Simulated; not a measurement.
Ag(CO)Me (C2H3AgO) was relaxed with PBE-D4 (def2-SVP) in these states: charge +1 doublet, neutral singlet. The geometries follow in no particular order.

In the def2 sets Ag takes a core potential; there is no spin–orbit coupling.

A:

```xyz
7

Ag    0.0462   -0.0407   -0.6123
C     0.1855   -0.1623   -2.6229
O     0.2606   -0.2275   -3.7625
C    -0.1019    0.0891    1.4543
H     0.0509   -0.9043    1.9247
H    -1.1024    0.4620    1.7563
H     0.6612    0.7836    1.8625
```

B:

```xyz
7

Ag   -0.3463    0.2898    0.3420
C    -1.6348    1.3729    1.6183
O    -2.3247    1.9542    2.3029
C     0.9932   -0.8344   -0.9834
H     0.5576   -1.8447   -0.8679
H     1.9573   -0.6357   -0.4785
H     0.7977   -0.3021   -1.9334
```

**Question.** Judge from the bond lengths which geometry belongs to which state (an estimate).

**Answer.** A is the neutral singlet (Ag1–C4 2.076 Å, Ag1–C2 2.019 Å, C2–O3 1.144 Å); B is the charge +1 doublet (Ag1–C4 2.194 Å, Ag1–C2 2.112 Å, C2–O3 1.133 Å).

Of two timed runs behind this (PBE-D4/def2-SVP relaxation; inputs of 7 atoms), the shorter took 15 s of wall time and the longer 38 s, on 4 threads of Intel Xeon at 2.5 GHz. The hosts were shared, so the times are rough. The program was a development build.
